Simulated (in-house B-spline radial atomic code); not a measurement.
How numerical settings move a run on the seaborgium ion Sg³⁺, [Rn] 5f14 6d3. Computed with an all-electron radial atomic-structure program (B-spline basis): Dirac-Hartree-Fock, average of configuration, Fermi nucleus of rms radius 5.96664 fm.

Command:
```bash
python run_scf.py task.json out
```
Settings of the sound reference run:
```
Z                106
electrons        103
configuration    [Rn] 5f14 6d3
hamiltonian      dirac
method           hf
spin_polarised   False
nucleus          fermi
rms_radius       5.966643
mass_number      269
atomic_mass      269.1285
speed_of_light   137.036
knot_spacing     0.22
spline_order     8
gauss_points     12
box_radius       16.22
max_iterations   70
damping          0.5
damped_steps     3
diis_vectors     10
tolerance        1e-08
start            Thomas-Fermi
```

Run time, properties included: 3 s on 1 thread of Arm Neoverse N1, with other jobs on the host.

It converges in 10 iterations to -40722.006216 hartree, with 6d5/2 at -33.122 eV. The other runs change the listed settings, some to values that make no sense; their results aren't properties of the atom or ion. Radii are in bohr (the nuclear one in fm), a minus after a letter asks for a j subshell, and «unchanged» means within 1e-8 hartree. The run stops when the residual is below 10 × tolerance × max(1, Z/10), or a noise floor if that is larger, and the energy moves by less than 1e-8 × √|E| hartree; so very loose and very tight tolerances often act alike.

```tsv
changed settings	outcome
gauss_points = 6, first_knot = 0.0283, max_iterations = 60, damped_steps = 8, diis_vectors = 4	converged in 13 iterations, energy +3.00e+03 hartree from the reference, 6d5/2 level -1.0e+00 eV
electrons = 104, configuration = [Rn] 5f14 6d3 7p-1, max_iterations = 50	converged in 10 iterations to -40722.6711 hartree, a different physical problem
gauss_points = 4	converged in 10 iterations, energy +2.52e-04 hartree from the reference, 6d5/2 level +9.9e-07 eV
speed_of_light = 53.01923	stopped with error: Z/c is past the critical charge
start = bare nucleus	converged in 12 iterations, energy unchanged, 6d5/2 level -1.2e-06 eV
electrons = 104, configuration = [Rn] 5f14 6d3 7s-1, max_iterations = 50	stopped with error: j subshells need the Dirac Hamiltonian and l > 0
spline_order = 5, max_iterations = 60, damped_steps = 8, tolerance = 1e-06	converged in 10 iterations, energy +1.64e-03 hartree from the reference, 6d5/2 level -4.9e-04 eV
damped_steps = 30	converged in 20 iterations, energy unchanged, 6d5/2 level -2.2e-06 eV
gauss_points = 4, box_radius = 2.43, max_iterations = 12, damping = 0.95	converged in 10 iterations, energy +3.03e+00 hartree from the reference, 6d5/2 level +2.5e+01 eV (the program warns: 6d5/2 reaches the box edge; 5p3/2 reaches the box edge)
gauss_points = 16, box_radius = 32.44, max_iterations = 60, tolerance = 1e-13	converged in 10 iterations, energy unchanged
box_radius = 32.44, first_knot = 9.43e-07, max_iterations = 5, diis_vectors = 1	not converged after 5 iterations, last residual 8.7e-03, last energy +5.02e-04 hartree from the reference
```

Q: What happens with gauss_points = 3?

A: Converged in 10 iterations, energy +1.07e-01 hartree from the reference, 6d5/2 level -6.8e-05 eV.

Q: What happens with gauss_points = 5?

A: Converged in 10 iterations, energy -1.34e-05 hartree from the reference.

Q: What happens with damped_steps = 1?

A: Converged in 8 iterations, energy unchanged, 6d5/2 level -4.0e-06 eV.

Q: What happens with damped_steps = 0?

A: Converged in 8 iterations, energy unchanged, 6d5/2 level -9.2e-06 eV.
